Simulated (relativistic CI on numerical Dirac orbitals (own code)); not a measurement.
Mc²⁸⁺: q coefficients and field-shift factors

Calculated at this level of theory: Dirac-Coulomb-Breit CI, orbitals from a KLI potential per configuration, derivatives by finite differences, unscaled Slater integrals, QED left out (own radial code, finite nucleus).

CI space (outside the closed core [Xe] 4f14 5d10 6s2): 5f7. The list is cut by size and lacks configurations that can hold low levels.

With x = (α/α₀)² − 1 an excitation energy changes as ω = ω₀ + qx; K = 2q/ω₀ is the relative enhancement. Terms are leading LS components, so labels can repeat. The field-shift factor is F = δν/δ⟨r²⟩ for the transition from the lowest level.

Lowest level 5f7 4D°_7/2.

```tsv
Level	ω₀ (cm⁻¹)	q (cm⁻¹)	K	F (GHz/fm²)
5f7 8S°_7/2	46111.5	51030	2.21	56.5
5f7 4D°_5/2	72583.2	50100	1.38	60.8
5f7 4H°_9/2	73959.5	47140	1.27	58.4
5f7 4K°_17/2	83092.8	47550	1.14	61
5f7 4H°_7/2	86261.5	60220	1.4	73
5f7 4H°_11/2	89599.4	50760	1.13	64.9
5f7 6P°_3/2	91693.5	60940	1.33	74.5
5f7 4H°_13/2	93616.3	49980	1.07	65.1
5f7 4G°_9/2	97918.1	51030	1.04	66.7
5f7 4K°_15/2	102502.4	55840	1.09	72.3
5f7 4D°_5/2	110700.3	58690	1.06	76.2
5f7 4H°_11/2	111200.1	52620	0.946	70.8
5f7 8S°_7/2	113037.6	90370	1.6	106
```

At this charge energies of transitions that change n are usually good to better than 1 %, and those within a shell (Δn = 0) to a few per cent. Terms inside the open d or f shell come out 10 to 20 % too wide with unscaled integrals.
